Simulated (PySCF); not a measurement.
InMe2(PH2), C2H8InP.
Cartesian coordinates in Å at the PBE0-D3(BJ)/def2-SVP level; atoms count from 1:
```xyz
12
C2H8InP angstrom
In    -0.0477   -0.0907    0.1243
C      2.1191   -0.1646    0.0435
H      2.4526   -1.0142   -0.5704
H      2.5202   -0.3044    1.0597
H      2.5326    0.7654   -0.3723
C     -1.1998    1.7408   -0.0162
H     -2.2789    1.5386    0.0228
H     -0.9677    2.2670   -0.9548
H     -0.9324    2.4072    0.8189
P     -1.3001   -2.2313    0.5854
H     -2.2946   -1.9712   -0.4081
H     -0.4877   -3.0254   -0.2819
```

Theory: PBE0-D3(BJ)/def2-SVP geometry optimisation, gas phase, def2 core potentials past Kr in PySCF.

Task: Which atoms are bound to In1, and at what distances?

Result: 3 atoms: C6 2.168 Å, C2 2.170 Å, P10 2.523 Å. The nearest atom not counted as bound is H9, at 2.74 Å (others tie with it).

Task: List the angles at In1.

Result: 
```json
{"angle": "C2–In1–C6", "degrees": "123.9", "distance of the outer atoms (Å)": "3.83"}
{"angle": "C2–In1–P10", "degrees": "118.3", "distance of the outer atoms (Å)": "4.03"}
{"angle": "C6–In1–P10", "degrees": "117.7", "distance of the outer atoms (Å)": "4.02"}
```

Task: What is the shape at In1?

Result: Planar: angles 123.9°, 118.3° and 117.7°, sum 359.8°, 0.05 Å off the plane of its three neighbours.

Task: What are the other bond lengths?

Result: C2–H3 and 5 like bonds 1.100 Å; P10–H11, P10–H12 1.429 Å.

Task: What are the rotational constants (commonest isotopes, rigid rotor)?

Result: A = 3996, B = 2130, C = 1429 MHz: an asymmetric top.

Charge 0, singlet. Stationary, but not proved a minimum.

One conformer stands for the species.

Timing: the PBE0-D3(BJ)/def2-SVP geometry optimisation behind this (12 atoms in its input) needed 54 s of wall time on one thread of Arm Neoverse V2, with a peak memory of 0.44 GiB. The host was shared, so the time is rough.
